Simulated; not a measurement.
Consider the hydrogenolysis of a Zn–S bond: `[SiH3][O][Zn][SH]` + H₂ → `[SiH3][O][ZnH]` + H₂S.

Program: an electronic-structure code. Geometries: PBE0-D4/def2-TZVP. ΔE: electronic, gas phase. CBS: MP2 limit from def2 TZ/QZ plus the TZ coupled-cluster correction, frozen cores. This one scheme is used for every species. DFT in def2-TZVPP. HSE06 is defined as in plane-wave codes. Scalar relativity is left out up to krypton. Each species was taken in one conformer, which may not be the lowest.

```tsv
level	ΔE (kJ/mol)	difference from CCSD(T)/CBS
LDA (SPW92)	54.3	-15.0
BLYP-D4	57.5	-11.8
r2SCAN-D4	63.7	-5.6
HSE06-D4	61.9	-7.4
BHLYP-D4	59.5	-9.8
ωB97M-V	58.2	-11.1
r2SCAN	63.0	-6.3
HSE06	59.5	-9.8
RPA@PBE/def2-TZVPP	50.9	-18.4
CCSD(T)/def2-SVP	48.5	-20.8
MP2/def2-TZVPP	66.8	-2.5
SCS-MP2/def2-TZVPP	60.7	-8.6
CCSD/def2-TZVPP	55.3	-14.0
MP2/def2-QZVPP	73.7	4.4
MP2/CBS(def2)	77.5	8.2
CCSD/CBS(def2)	66.1	-3.2
CCSD(T)/CBS	69.3	0
```

Largest T1 diagnostic among the species: 0.016.

In def2-TZVPP, CCSD(T) changes the Hartree–Fock value by +4.8 kJ/mol (the triples alone add +3.2 kJ/mol) and MP2 by +13.1 kJ/mol. The D4 term adds +4.4 kJ/mol with B3LYP and +2.5 kJ/mol with PBE0; it sums over pairs of atoms, weighted by their polarisabilities, and B3LYP, whose exchange is more repulsive, gets the larger term. Leaving LDA and LC-ωPBE aside and taking each functional with its dispersion term where it has one, the values, not all of them listed here, spread over 12.8 kJ/mol, from B97M-V to r2SCAN0-D4. LDA lies −3.7 kJ/mol from PBE without D4.

CCSD(T)/CBS has its own doubt, a few kJ/mol, so smaller differences from it don't rank the levels.

B3LYP here is the variant with VWN-RPA as its local correlation; programs differ in this.

Wall-clock times of runs on species here (2 to 8 atoms): CCSD(T)/def2-SVP single point (2 runs), 0.1 to 0.15 s each on 2 threads; r2SCAN-D4/def2-TZVPP single point (4 runs), 0.2 to 2.2 s each on 2 to 4 threads; B97M-V/def2-TZVPP single point (4 runs), 0.15 to 3.5 s each on 2 to 4 threads; PBE0-D4/def2-TZVP vibrational analysis (4 runs), 0.15 to 55 s each on 2 to 4 threads. The processor was Intel Xeon 6975P-C (where recorded). Some hosts were shared with other jobs. The program was a development build.
